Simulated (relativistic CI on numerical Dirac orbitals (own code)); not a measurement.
## Line list: Electric-dipole lines, Cn LXXII

Method of calculation: Dirac-Coulomb-Breit CI, KLI orbitals optimised for each configuration, a model potential for QED, unscaled Slater integrals (own radial code, finite nucleus).

Configurations in the expansion (outside the closed core [Ar] 3d10): 4s2 4p6 4d5, 4s2 4p6 4d4 4f, 4s2 4p5 4d6, 4s2 4p5 4d5 4f, 4s 4p6 4d6, 4s 4p6 4d5 4f, 4s2 4p6 4d3 4f 5s, 4s2 4p6 4d4 5s, 4s2 4p6 4d4 5p, 4s2 4p6 4d4 5d, 4s2 4p5 4d5 5s, 4s2 4p6 4d4 5f, 4s2 4p6 4d3 5s 5p, 4s2 4p6 4d4 5g, 4s 4p6 4d4 4f 5s, 4p6 4d6 4f, 4s2 4p6 4d4 6s, 4p6 4d7, 4p5 4d8, 4p5 4d7 4f, 4s2 4p6 4d3 5s2, 4s2 4p6 4d2 4f 5s2, 4s2 4p5 4d3 4f 5s2, 4s 4p6 4d3 4f 5s2. Double excitations out of closed p, d and f shells are left out; levels of such configurations are missing from the list, as are those of other unlisted configurations, and high levels can miss mixing partners. These lack a partner that the ground configuration has and come out too high: 4s2 4p5 4d5 5s.

| λ vac (Å) | Lower | Upper | A (s⁻¹) | log gf | S velocity/length |
| --- | --- | --- | --- | --- | --- |
| 21.038 | 4s2 4p6 4d5 2D_5/2 [1] | 4s2 4p6 4d4 4f 2D°_5/2 [79] | 1.39e+13 | 0.74 | 0.84 |
| 21.128 | 4s2 4p6 4d5 2D_5/2 [1] | 4s2 4p6 4d4 4f 2P°_3/2 [76] | 1.22e+13 | 0.51 | 0.83 |
| 21.128 | 4s2 4p6 4d5 6S_5/2 [2] | 4s2 4p6 4d4 4f 4P°_3/2 [205] | 8.35e+12 | 0.35 | 0.84 |
| 21.169 | 4s2 4p6 4d5 4G_7/2 [3] | 4s2 4p6 4d4 4f 2F°_5/2 [226] | 5.51e+12 | 0.35 | 0.83 |
| 21.179 | 4s2 4p6 4d5 2G_9/2 [6] | 4s2 4p6 4d4 4f 2G°_9/2 [233] | 4.73e+12 | 0.50 | 0.85 |
| 21.264 | 4s2 4p6 4d5 2H_11/2 [4] | 4s2 4p6 4d4 4f 2H°_11/2 [222] | 7.84e+12 | 0.80 | 0.85 |
| 21.284 | 4s2 4p6 4d5 6S_5/2 [2] | 4s2 4p6 4d4 4f 6P°_5/2 [195] | 4.64e+12 | 0.28 | 0.85 |
| 21.343 | 4s2 4p6 4d5 6S_5/2 [2] | 4s2 4p6 4d4 4f 4F°_7/2 [190] | 3.11e+12 | 0.23 | 0.87 |
| 21.399 | 4s2 4p6 4d5 2F_7/2 [8] | 4s2 4p6 4d4 4f 2G°_9/2 [233] | 7.12e+12 | 0.69 | 0.87 |
| 21.423 | 4s2 4p6 4d5 2G_9/2 [6] | 4s2 4p6 4d4 4f 2H°_11/2 [222] | 3.56e+12 | 0.47 | 0.90 |
| 21.443 | 4s2 4p6 4d5 2D_5/2 [1] | 4s2 4p6 4d4 4f 2F°_7/2 [69] | 1.03e+13 | 0.76 | 0.87 |
| 21.510 | 4s2 4p6 4d5 4D_3/2 [5] | 4s2 4p6 4d4 4f 4F°_5/2 [203] | 7.55e+12 | 0.50 | 0.86 |
| 21.518 | 4s2 4p6 4d5 4G_9/2 [14] | 4s2 4p6 4d4 4f 4G°_9/2 [395] | 6.52e+12 | 0.66 | 0.85 |
| 21.605 | 4s2 4p6 4d5 2H_11/2 [4] | 4s2 4p6 4d4 4f 2I°_13/2 [196] | 4.75e+12 | 0.67 | 0.92 |
| 21.638 | 4s2 4p6 4d5 4G_7/2 [3] | 4s2 4p6 4d4 4f 4F°_7/2 [190] | 3.26e+12 | 0.26 | 0.84 |
| 21.662 | 4s2 4p6 4d5 4G_7/2 [3] | 4s2 4p6 4d4 4f 2G°_9/2 [187] | 4.18e+12 | 0.47 | 0.87 |
| 21.706 | 4s2 4p6 4d5 2H_11/2 [4] | 4s2 4p6 4d4 4f 4H°_13/2 [186] | 4.58e+12 | 0.66 | 0.92 |
| 21.856 | 4s2 4p6 4d5 2G_9/2 [6] | 4s2 4p6 4d4 4f 2H°_11/2 [188] | 3.13e+12 | 0.43 | 0.90 |
| 21.858 | 4s2 4p6 4d5 2I_13/2 [15] | 4s2 4p6 4d4 4f 2K°_15/2 [385] | 3.68e+12 | 0.62 | 0.95 |
| 21.984 | 4s2 4p6 4d5 2I_13/2 [15] | 4s2 4p6 4d4 4f 2K°_15/2 [379] | 4.39e+12 | 0.71 | 0.95 |

Terms are leading LS components. Brackets give the number of a level in order of energy, since labels repeat. The list gives strong lines, with weight on those to low levels, among the lowest 400 of 10805 levels, so that lines to higher ones, which can be the strongest, are missing. Levels whose partners in the same complex of configurations lie outside the list can be far off, and so can their lines. Rates are taken at the computed energies, electric ones in the length gauge. A velocity-to-length ratio far from 1 marks an uncertain rate.

At this charge energies of transitions that change n are usually good to better than 1 %, and those within a shell (Δn = 0) to a few per cent.

LS names give the leading component of a level, which can be under half, so a name can repeat, a term be missing and a line seem to break the LS rules.

Time and hardware: the run behind this needed 16 s on one thread of Intel Xeon 6975P-C (Granite Rapids). The host was shared, so the time is rough.
